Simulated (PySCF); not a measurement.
A side-by-side comparison of computed properties.

First species: 2-methyl-1H-pyrrole, C5H7N.
Atom-mapped SMILES: `[CH3:1][c:2]1[cH:3][cH:4][cH:5][nH:6]1` (hydrogens: H7, H8, H9 on C1; H10 on C3; H11 on C4; H12 on C5; H13 on N6)

Second species: C4H2Cl2F2.
SMILES: `ClC(C#CCCl)(F)F`

Levels: PBE0/def2-SVPD for dipole moment, HOMO energy, LUMO energy, HOMO–LUMO gap, static isotropic polarisability and electronic spatial extent ⟨r²⟩ about the centre of nuclear charge; TDDFT PBE0/def2-SVPD for lowest singlet excitation; TDA PBE0/def2-SVPD for lowest triplet excitation (Tamm–Dancoff); GFN2-xTB for rotational constant A and rotational constant C. Geometries: GFN2-xTB. Each species is one conformer at its optimised geometry, gas phase, non-relativistic unless stated. Electronic properties by PySCF.

| property | column X | column Y |
| --- | --- | --- |
| dipole moment | 2.63 D | 2.00 D |
| HOMO energy | -8.80 eV | -5.83 eV |
| LUMO energy | -1.60 eV | 0.69 eV |
| HOMO–LUMO gap | 7.20 eV | 6.52 eV |
| lowest singlet excitation | 5.65 eV | 5.39 eV |
| lowest triplet excitation (Tamm–Dancoff) | 4.68 eV | 4.28 eV |
| static isotropic polarisability | 79.8 au | 64.1 au |
| electronic spatial extent ⟨r²⟩ about the centre of nuclear charge | 1898 bohr² | 518 bohr² |
| rotational constant A | 2.666 GHz | 8.680 GHz |
| rotational constant C | 0.531 GHz | 2.533 GHz |

Problem. Which column belongs to which species?

Solution. Column X is the second species and column Y the first. The first has 13 atoms and 44 electrons, the second 10 and 78.

Problem. How does each property change from the first species to the second?

Solution. dipole moment +0.63 D; HOMO energy -2.97 eV; LUMO energy -2.29 eV; HOMO–LUMO gap +0.68 eV; lowest singlet excitation +0.26 eV; lowest triplet excitation (Tamm–Dancoff) +0.40 eV; static isotropic polarisability +15.7 au; electronic spatial extent ⟨r²⟩ about the centre of nuclear charge +1380 bohr²; rotational constant A -6.014 GHz; rotational constant C -2.002 GHz.

On the first: S1 lies 1.13 eV below the HOMO–LUMO gap; its leading configuration is HOMO→LUMO, weight 0.98.

On the second: The principal polarisabilities are 57.6, 74.6 and 107.1 au; their mean is the isotropic value.

Timing: of two timed runs behind this (TDDFT PBE0/def2-SVPD; inputs of 10 to 13 atoms), the shorter needed 15 s of wall time and the longer 28 s, on one thread of Arm Neoverse V1 or Intel Xeon Platinum 8488C. The hosts were shared, so the times are rough.
